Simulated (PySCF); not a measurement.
Job file and geometry (Å, from GFN2-xTB) of an NMR shielding run on `CC1=C[C@@H](C)[AsH]C1`, C6H11As, GIAO PBE0/pcSseg-1 NMR shielding, non-relativistic, gas phase in PySCF 2.14.0, density-fitted response routines; density fitting, a coarse starting grid and PySCF grid level 2 are the driver's defaults:

```
$ OMP_NUM_THREADS=1 python probes_run.py task.json out

{"job": {"kind": "nmr", "xc": "PBE0", "basis": "pcSseg-1"}, "charge": 0, "multiplicity": 1}
C      2.299626    -0.833910    -0.521038
C      0.979038    -0.136929    -0.436274
C     -0.149629    -0.580555    -0.969090
C     -1.418394     0.185957    -0.744899
C     -2.308775    -0.540417     0.265227
As    -0.835654     1.975361    -0.055231
C      0.920074     1.145132     0.346616
H      2.675322    -1.050109     0.479666
H      3.032926    -0.198908    -1.019012
H      2.214509    -1.767463    -1.072152
H     -0.204120    -1.513200    -1.514015
H     -1.974365     0.297992    -1.683146
H     -3.230090     0.019879     0.430211
H     -2.568259    -1.537990    -0.088701
H     -1.791062    -0.642218     1.219675
H     -0.401406     2.444076    -1.428197
H      1.750522     1.811040     0.094972
H      1.000976     0.928578     1.418972
```

Problem. What does the program print?

Solution. 
```
coarse grid: 65608 points
cycle   1  E = -2470.2315064027  dE = -7.587e-02  |g| = 7.848e-01  |ddm| = 3.953e+00
cycle   2  E = -2470.2119322942  dE =  1.957e-02  |g| = 6.985e-01  |ddm| = 9.931e-01
cycle   3  E = -2470.2874504133  dE = -7.552e-02  |g| = 1.498e-01  |ddm| = 7.277e-01
cycle   4  E = -2470.2928475188  dE = -5.397e-03  |g| = 4.719e-02  |ddm| = 2.079e-01
cycle   5  E = -2470.2933566711  dE = -5.092e-04  |g| = 1.366e-02  |ddm| = 4.996e-02
cycle   6  E = -2470.2934034148  dE = -4.674e-05  |g| = 4.279e-03  |ddm| = 1.744e-02
cycle   7  E = -2470.2934078108  dE = -4.396e-06  |g| = 9.674e-04  |ddm| = 4.573e-03
final grid: 139416 points
cycle   8  E = -2470.2933870602  dE = -3.751e-09  |g| = 1.242e-03  |ddm| = 4.561e-03
cycle   9  E = -2470.2933864872  dE =  5.730e-07  |g| = 1.959e-03  |ddm| = 3.295e-03
cycle  10  E = -2470.2933874421  dE = -9.549e-07  |g| = 2.847e-04  |ddm| = 2.001e-03
cycle  11  E = -2470.2933874636  dE = -2.157e-08  |g| = 3.447e-05  |ddm| = 3.199e-04
cycle  12  E = -2470.2933874638  dE = -1.614e-10  |g| = 3.214e-06  |ddm| = 2.734e-05
converged SCF energy = -2470.2933874638

GIAO shielding tensors (ppm)
atom      isotropic    diamagn.    paramagn.     s11        s22        s33       span
  0 C      164.569     244.545     -79.976    150.313    154.942    188.452     38.139
  1 C       39.336     261.158    -221.822    -62.994     49.419    131.585    194.579
  2 C       45.046     254.298    -209.252    -48.998     64.618    119.519    168.517
  3 C      141.566     248.345    -106.779    111.621    147.641    165.437     53.815
  4 C      163.514     246.513     -83.000    150.293    157.432    182.816     32.523
  5 As    1438.860    2873.882   -1435.021   1154.617   1561.294   1600.670    446.053
  6 C      152.485     248.127     -95.642    120.491    150.294    186.670     66.179
  7 H       30.002      28.522       1.480     25.934     28.083     35.990     10.056
  8 H       29.846      27.893       1.953     25.674     28.039     35.825     10.151
  9 H       29.486      29.236       0.250     24.530     28.452     35.477     10.947
 10 H       25.807      34.089      -8.282     23.750     25.991     27.681      3.930
 11 H       28.690      31.793      -3.103     24.626     26.382     35.063     10.437
 12 H       30.194      29.111       1.083     25.041     28.018     37.523     12.482
 13 H       30.374      29.431       0.942     25.667     27.787     37.667     12.000
 14 H       30.694      30.081       0.613     26.357     30.270     35.455      9.098
 15 H       27.721      30.443      -2.723     21.948     23.096     38.119     16.171
 16 H       29.515      30.640      -1.126     24.425     27.966     36.153     11.728
 17 H       29.091      30.404      -1.313     24.556     27.586     35.132     10.576
```

Relativistic effects, spin–orbit coupling among them, are left out; they matter for As and for the light atoms bonded to it.

Size and cost of the density-fitted run: 198 basis functions, 65 s wall time on 1 thread of an Arm Neoverse N1, shared host; peak memory 0.92 GiB.
